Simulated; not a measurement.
Reaction (redistribution): `CO[SiH2]BO` + `[MgH][O][SiH3]` → `OB[SiH3]` + `C[O][Mg][O][SiH3]`

Computed with an electronic-structure code on PBE0-D4/def2-TZVP structures; ΔE is electronic, products minus reactants. CCSD(T)/CBS is the MP2 limit (def2-TZVPP, def2-QZVPP) plus CCSD(T) − MP2 in def2-TZVPP, frozen cores. DFT in def2-TZVPP. For Mg outer-core shells are correlated without core-valence functions, which leaves a few kJ/mol of doubt a bond. One conformer a species, not always the lowest.

```tsv
level	ΔE (eV)
PBE-D4	-0.16
B2PLYP	-0.23
r2SCAN	-0.22
HF/def2-TZVPP	-0.20
MP2/def2-TZVPP	-0.24
CCSD(T)/def2-TZVPP	-0.19
HF/def2-QZVPP	-0.22
SCS-MP2/def2-QZVPP	-0.28
```

Question: What does CCSD(T)/CBS give? (Best estimate.)

Answer: The calculation gave: -0.26 eV. The listed levels differ from it by 0.10, 0.03, 0.04, 0.06, 0.02, 0.07, 0.04, -0.02 eV.

Largest T1 diagnostic among the species: 0.014.

The D4 term adds +0.08 eV with B3LYP and +0.04 eV with PBE0; it sums over pairs of atoms, weighted by their polarisabilities, and B3LYP, whose exchange is more repulsive, gets the larger term.

B3LYP here is the variant with VWN-RPA as its local correlation; programs differ in this.

CCSD(T)/CBS has its own doubt, a few kJ/mol and more with outer-core shells, so smaller differences from it don't rank the levels.

Wall-clock times of runs on species here (7 to 12 atoms): PBE-D4/def2-TZVPP single point (4 runs), 1.6 to 2.6 s each; MP2/def2-QZVPP single point (4 runs), 8.5 to 24 s each; PBE0-D4/def2-TZVP relaxation (4 runs), 9.5 to 34 s each; CCSD(T)/def2-TZVPP single point (4 runs), 22 s to 4 min each. They ran on 2 to 4 threads of Arm Neoverse V1 (where recorded). Some hosts were shared, and the program was a development build.
